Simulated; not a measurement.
Bh5+, configuration [Rn] 5f14 6d2. Calculated with a radial shooting solver on a logarithmic mesh with Libxc functionals: Dirac Kohn-Sham, PBEsol, spin-unpolarised, spherical densities, finite nucleus; open shells fill j = l - 1/2 first; Fermi nuclear charge, rms radius 5.97 fm (estimated from 0.836 A^(1/3) + 0.57 fm).

Normalised radial functions P(r) = r R(r) (large component), r in bohr:

| r | 5f7/2 | 6d5/2 |
|---|---|---|
| 0.0005481 | 0.0000 | 0.0000 |
| 0.0007428 | 0.0000 | 0.0000 |
| 0.001007 | 0.0000 | 0.0000 |
| 0.001375 | 0.0000 | 0.0000 |
| 0.001864 | 0.0000 | 0.0001 |
| 0.002526 | 0.0000 | 0.0002 |
| 0.003424 | 0.0000 | 0.0004 |
| 0.00464 | 0.0000 | 0.0009 |
| 0.006288 | 0.0001 | 0.0020 |
| 0.008591 | 0.0002 | 0.0045 |
| 0.01164 | 0.0006 | 0.0097 |
| 0.01578 | 0.0018 | 0.0203 |
| 0.02139 | 0.0051 | 0.0403 |
| 0.02898 | 0.0141 | 0.0744 |
| 0.03928 | 0.0365 | 0.1245 |
| 0.05324 | 0.0871 | 0.1802 |
| 0.07273 | 0.1909 | 0.2076 |
| 0.09857 | 0.3573 | 0.1483 |
| 0.1336 | 0.5569 | -0.0256 |
| 0.181 | 0.6690 | -0.2305 |
| 0.2454 | 0.5070 | -0.2600 |
| 0.3325 | -0.0190 | 0.0084 |
| 0.4543 | -0.7293 | 0.3634 |
| 0.6157 | -1.1669 | 0.3593 |
| 0.8344 | -1.1263 | -0.0882 |
| 1.131 | -0.7713 | -0.6257 |
| 1.533 | -0.3882 | -0.8684 |
| 2.077 | -0.1379 | -0.7166 |
| 2.838 | -0.0296 | -0.3648 |
| 3.846 | -0.0035 | -0.1088 |
| 5.212 | -0.0002 | -0.0157 |
| 7.064 | 0.0000 | -0.0009 |

5f7/2: eigenvalue -89.096 eV, 1 radial node at r = 0.330 bohr, <r> = 0.837 bohr, 90 % of the charge inside 1.28 bohr. 6d5/2 (empty): eigenvalue -52.900 eV, 3 radial nodes at r = 0.129, 0.330, 0.795 bohr, <r> = 1.79 bohr, 90 % of the charge inside 2.59 bohr.

Timing: the run behind this took 0.29 s on one thread (processor not recorded).
